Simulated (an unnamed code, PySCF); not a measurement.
Species: SrCl, charge 1, multiplicity 1. 
Coordinates optimised at B3LYP-D3(BJ)/def2-TZVP (unnamed code):
```
Sr
Cl 1 2.4819
```
Charge +1, spin multiplicity 1.

Wanted: vertical ionisation energy (to the doublet state of charge +2; each state is the SCF solution reached for its spin), in eV. Conventions: valence correlation only, UHF/UKS for unpaired electrons, spin-orbit terms neglected. The frozen core is the preceding noble-gas configuration, with the filled d and f shells of earlier blocks. The outer core of K, Ca and their heavier congeners is not correlated, a term that matters for these elements. Elements after Kr use the def2 effective core potentials (scalar-relativistic). Basis-set limits of correlation are two-point, X^-3; Hartree-Fock from the larger set.

```tsv
level	program	vertical ionisation energy (eV)
HF/def2-QZVPPD	unnamed code	13.66
SVWN5/def2-TZVPD	unnamed code	?
BHLYP/def2-TZVPD	unnamed code	14.86
M06-2X/def2-TZVPD	PySCF	15.11
CAM-B3LYP/def2-TZVPD	unnamed code	?
B2PLYP/def2-TZVPD	unnamed code	14.97
MP2/def2-TZVPPD	unnamed code	14.86
MP2/def2-QZVPPD	unnamed code	14.99
MP2/CBS(def2-TZVPPD,def2-QZVPPD)	unnamed code	15.07
CCSD/def2-TZVPPD	unnamed code	?
CCSD/def2-QZVPPD	unnamed code	14.78
CCSD(T)/def2-QZVPPD	unnamed code	?
CCSD(T)/CBS(def2-TZVPPD,def2-QZVPPD)	unnamed code	14.97
```

Question: Complete the blanks.

Answer: 
- SVWN5/def2-TZVPD, vertical ionisation energy (eV): 15.57
- CAM-B3LYP/def2-TZVPD, vertical ionisation energy (eV): 15.09
- CCSD/def2-TZVPPD, vertical ionisation energy (eV): 14.65
- CCSD(T)/def2-QZVPPD, vertical ionisation energy (eV): 14.88
